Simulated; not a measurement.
Reactions of CH$_{9}$BOSi$_{2}$, SMILES `BOC([SiH3])[SiH3]`.

Isolated molecules relaxed with PBE0-D4/def2-TZVP; ΔE leaves out vibrations. CCSD(T)/CBS is the MP2 limit (def2-TZVPP, def2-QZVPP) plus CCSD(T) − MP2 in def2-TZVPP, frozen cores. This one scheme is used for every species. Functionals use def2-TZVPP. def2 core potentials past Kr. For Ge, In outer-core shells are correlated without core-valence functions, which leaves a few kJ/mol of doubt a bond. Scalar relativity is left out up to krypton. One conformer a species, not always the lowest.

| reaction | CCSD(T)/CBS(def2) (eV) |
| --- | --- |
| `BOC([SiH3])[SiH3]` + `CBS` → `CBS[SiH3]` + `BOC[SiH3]` | -0.62 |
| `BOC([SiH3])[SiH3]` + `[CH3][In]([OH])[F]` → `[CH3][In]([F])[O][SiH3]` + `BOC[SiH3]` | ? |
| `BOC([SiH3])[SiH3]` + H₂S → `[SiH3]C([SiH3])S` + `BO` | ? |
| `BOC([SiH3])[SiH3]` + `[F][GeH]([F])[Cl]` → `[F][Ge]([F])([SiH3])[Cl]` + `BOC[SiH3]` | -0.36 |
| `BOC([SiH3])[SiH3]` + `BC` → `CB[SiH3]` + `BOC[SiH3]` | 0.09 |
| `BOC([SiH3])[SiH3]` + `[AlH2][NH][SiH3]` → `[AlH2][N]([SiH3])[SiH3]` + `BOC[SiH3]` | -0.65 |

Fill in the missing values. (Estimate.)

The calculation gave: `BOC([SiH3])[SiH3]` + `[CH3][In]([OH])[F]` → `[CH3][In]([F])[O][SiH3]` + `BOC[SiH3]`: -1.20 eV; `BOC([SiH3])[SiH3]` + H₂S → `[SiH3]C([SiH3])S` + `BO`: -0.66 eV.

Largest T1 diagnostic: 0.016, for `[CH3][In]([OH])[F]`.

Wall times of runs on species here (3 to 14 atoms): PBE0-D4/def2-TZVPP single point (15 runs), 0.25 to 9.5 s each on 2 to 4 threads; PBE0-D4/def2-TZVP vibrational analysis (14 runs), 2.9 s to 3.8 min each on 2 to 4 threads, plus one NVIDIA H100 GPU for one of the runs. They ran on various Arm Neoverse and Intel Xeon processors (where recorded). Some hosts and some GPUs were shared with other jobs. The program was a development build.
